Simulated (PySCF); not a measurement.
Job file and geometry (Å, from GFN2-xTB) of an NMR shielding run on SMILES CCN1[SiH2]CN[Si@H]1C, C4H14N2Si2, PySCF 2.14.0, density-fitted response routines, GIAO PBE0/pcSseg-1 NMR shielding, non-relativistic, gas phase; density fitting, a coarse starting grid and PySCF grid level 2 are the driver's defaults:

```
$ OMP_NUM_THREADS=1 python probes_run.py task.json out

{"job": {"kind": "nmr", "xc": "PBE0", "basis": "pcSseg-1"}, "charge": 0, "multiplicity": 1}
C      2.332106     0.852551    -1.092122
C      1.610550     0.775787     0.250597
N      0.468548    -0.102513     0.216005
Si     0.593878    -1.798206     0.476965
C     -1.247919    -2.220720     0.240180
N     -1.969494    -0.967510     0.161776
Si    -1.103399     0.427662    -0.322408
C     -1.717855     1.969516     0.584033
H      1.652655     1.218360    -1.857331
H      3.185832     1.523156    -1.025247
H      2.679004    -0.136360    -1.381327
H      1.279554     1.777772     0.538825
H      2.309620     0.417141     1.012498
H      1.095762    -2.068001     1.829363
H      1.418285    -2.509873    -0.512911
H     -1.390608    -2.817294    -0.668644
H     -1.641055    -2.816848     1.067761
H     -2.953402    -1.070954    -0.026928
H     -1.071977     0.690477    -1.780783
H     -1.130994     2.837302     0.303267
H     -2.749353     2.179030     0.324060
H     -1.660148     1.858910     1.661523
```

**Question.** Write the output of this run.

**Answer.** 
```
coarse grid: 18400 points
cycle   1  E = -848.6557641093  dE =  8.177e-01  |g| = 6.296e-01  |ddm| = 4.167e+00
cycle   2  E = -848.5886090511  dE =  6.716e-02  |g| = 8.322e-01  |ddm| = 1.441e+00
cycle   3  E = -848.7468175353  dE = -1.582e-01  |g| = 1.012e-01  |ddm| = 9.551e-01
cycle   4  E = -848.7487605478  dE = -1.943e-03  |g| = 3.680e-02  |ddm| = 1.143e-01
cycle   5  E = -848.7490674593  dE = -3.069e-04  |g| = 7.572e-03  |ddm| = 3.610e-02
cycle   6  E = -848.7490767563  dE = -9.297e-06  |g| = 3.709e-03  |ddm| = 9.917e-03
cycle   7  E = -848.7490796802  dE = -2.924e-06  |g| = 3.494e-04  |ddm| = 3.404e-03
final grid: 165880 points
cycle   8  E = -848.7906040868  dE = -3.723e-05  |g| = 9.528e-03  |ddm| = 2.680e-02
cycle   9  E = -848.7905917808  dE =  1.231e-05  |g| = 1.197e-02  |ddm| = 1.996e-02
cycle  10  E = -848.7906263441  dE = -3.456e-05  |g| = 1.196e-03  |ddm| = 1.177e-02
cycle  11  E = -848.7906266305  dE = -2.863e-07  |g| = 2.833e-04  |ddm| = 1.209e-03
cycle  12  E = -848.7906266467  dE = -1.621e-08  |g| = 5.412e-05  |ddm| = 2.468e-04
cycle  13  E = -848.7906266470  dE = -3.881e-10  |g| = 3.231e-05  |ddm| = 7.682e-05
cycle  14  E = -848.7906266473  dE = -2.206e-10  |g| = 3.722e-06  |ddm| = 3.266e-05
converged SCF energy = -848.7906266473

GIAO shielding tensors (ppm)
atom      isotropic    diamagn.    paramagn.     s11        s22        s33       span
  0 C      166.675     248.143     -81.468    149.218    166.159    184.647     35.429
  1 C      145.713     241.012     -95.299    120.232    146.837    170.069     49.838
  2 N      232.782     333.129    -100.347    204.020    231.175    263.152     59.131
  3 Si     381.660     882.079    -500.419    343.613    362.121    439.246     95.633
  4 C      159.559     248.610     -89.051    138.454    143.869    196.355     57.902
  5 N      245.827     324.570     -78.743    202.464    242.837    292.180     89.716
  6 Si     359.725     882.974    -523.249    299.558    376.698    402.920    103.362
  7 C      187.070     256.280     -69.210    174.543    186.355    200.311     25.768
  8 H       30.433      30.885      -0.452     26.010     30.162     35.127      9.117
  9 H       30.761      28.192       2.568     26.587     27.307     38.387     11.800
 10 H       30.272      30.250       0.022     25.972     29.636     35.208      9.235
 11 H       28.568      31.726      -3.158     22.528     29.595     33.581     11.054
 12 H       28.663      30.512      -1.849     23.177     28.161     34.650     11.472
 13 H       26.814      30.494      -3.680     23.446     23.983     33.013      9.567
 14 H       26.663      30.352      -3.689     23.006     24.690     32.293      9.287
 15 H       28.826      29.955      -1.129     23.445     26.475     36.558     13.113
 16 H       28.693      29.092      -0.400     23.529     26.355     36.195     12.666
 17 H       31.672      32.649      -0.977     21.391     30.028     43.597     22.206
 18 H       26.124      31.715      -5.591     22.963     24.110     31.299      8.335
 19 H       31.544      32.118      -0.574     26.773     29.990     37.869     11.096
 20 H       31.644      29.974       1.670     27.374     28.999     38.560     11.185
 21 H       31.757      32.402      -0.645     27.558     29.294     38.418     10.860
```

**Question.** Turn these shieldings into chemical shifts. Shifts are taken against calculated references (same method and geometry level): TMS for 13C (186.93 ppm) and 29Si (349.16 ppm) and 1H (31.72 ppm); 15N (267.73 ppm) against NH3.

**Answer.** Averaging equivalent atoms: C 1: 41.2; C 4: 27.4; C 0: 20.3; C 7: -0.1; N 2: 34.9; N 5: 21.9; Si 6: -10.6; Si 3: -32.5; H 18: 5.59; H 14: 5.05; H 13: 4.90; H 11: 3.15; H 12: 3.05; H 16: 3.02; H 15: 2.89; H 8/9/10: 1.23; H 19/20/21: 0.07; H 17: 0.04 ppm. Experimental scales use liquid or dissolved standards, which lie at an offset from isolated NH3 (liquid NH3: subtract about 20 ppm).

Size and cost of the density-fitted run: 220 basis functions, 62 s wall time on 1 thread of an Arm Neoverse V1, shared host; peak memory 1 GiB.
